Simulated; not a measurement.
Q: These are the eigenvalues of the occupied orbitals of an atom or ion with whole-number occupations (hartree). Calculated with a radial shooting solver on a logarithmic mesh with Libxc functionals: scalar-relativistic Kohn-Sham, BLYP, spin-unpolarised, spherical densities, finite nucleus; Fermi nuclear charge, rms radius of each element as measured or else 0.836 A^(1/3) + 0.57 fm.

orbital  eigenvalue
1s        -3622.378
2s        -659.9819
2p        -559.9597
3s        -162.1163
3p        -133.8195
3d        -106.6364
4s        -38.89382
4p        -29.62483
4d        -19.42190
4f         -8.30070
5s         -7.74130
5p         -5.03263
5d         -2.03576
6s         -1.12461
6p         -0.57968

Which element is it, and in what charge state? The configuration may be excited.

A: Z = 86, radon, charge +1: Rn+ in [Hg] 6p5. The list shows which subshells hold electrons but not how many an open one holds; the 1s level, -3622.4 hartree, gives Z - s = 85.1 by -(Z - s)^2/2, which with screening and relativity narrows Z to a few neighbours, and the depths of the outer levels then fix element, charge and occupations together.

Time and hardware: the run behind this needed 0.15 s (wall time) on one thread (processor not recorded).
